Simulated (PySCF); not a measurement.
## Checking a proposed structure

A compound C5H11N3Si gives the data below (simulated from a calculation) and was assigned the structure `CC(C)n1nncc1[SiH3]`.

¹³C{¹H} NMR (computed): δ 145.4 (C), 137.4 (C), 44.2 (CH2), 18.4 (CH3), 11.2 (CH3).

¹H NMR (500 MHz, computed): δ 4.59 (s, 3H), 4.41 (q, 2H), 2.49 (s, 3H), 1.39 (t, 3H).

- GFN2-xTB structure
- σ from GIAO-PBE0/pcSseg-1
- code: PySCF
- single conformer, in vacuum, non-relativistic, rapidly exchanging positions averaged

Scale: ¹H (σref 31.72), ¹³C (σref 186.93) vs TMS (reference shieldings calculated alike).

**Question.** Compare with the shifts computed for the proposed structure, pairing carbons in order of shift.

**Answer.** Atoms are numbered as in `[CH3:1][CH:2]([CH3:3])[n:4]1[n:5][n:6][cH:7][c:8]1[SiH3:9]`. Each H is labelled by its parent atom.

```tsv
atom	computed for proposal	given list	difference
C7	145.6	145.4	+0.2
C8	127.3	137.4	-10.1
C2	54.7	44.2	+10.5
C1	26.4	18.4	+8.0
C3	26.4	11.2	+15.2
```

The rms difference is 10.1 ppm and the largest +15.2 ppm at C3 (methyl carbon). The proposal also would give 4 carbon signals, not 5. The carbon types in order of shift don't match either: CH, C, CH, CH3, CH3 for the proposal against C, C, CH2, CH3, CH3 in the data. The proposal doesn't fit.

**Question.** Which isomer fits?

**Answer.** SMILES CCn1nnc([SiH3])c1C.

Carbon types of the structure: 2 × C, 1 × CH2, 2 × CH3, leaving 3 H on heteroatoms. δC 145.4, 137.4: substituted aromatic carbon next to a ring nitrogen. δC 18.4: methyl carbon; saturated and bonded to C and H only. δC 11.2: methyl carbon on an aromatic ring; a saturated carbon with 1 carbon neighbour and no heteroatom attached. δH 4.41: hydrogen on an sp3 CH2 bonded to N; its carbon carries N, an electronegative neighbour.

This is the structure that produced the data.

Shifts are as computed. Against solution values, carbons near 30 ppm lie about +3 ppm off and those near 130 ppm about +5 ppm. Of 1211 compounds with measured shifts, 218 miss one by over three times the rms of a fit or turn the order of signals round; such compounds aren't used in these exercises. No couplings were computed; multiplicities are counted from neighbouring protons, with m where these are inequivalent, close in shift, in a saturated or five-membered ring or joined by F or P, and br s for small geminal =CH2 splittings.

Cost: of two timed runs behind this (PBE0/pcSseg-1 NMR shielding; inputs of 20 atoms), the shorter needed 90 s of wall time and the longer 2.5 min, on one thread of Arm Neoverse N1 (where recorded). Some hosts were shared, so the times are rough.
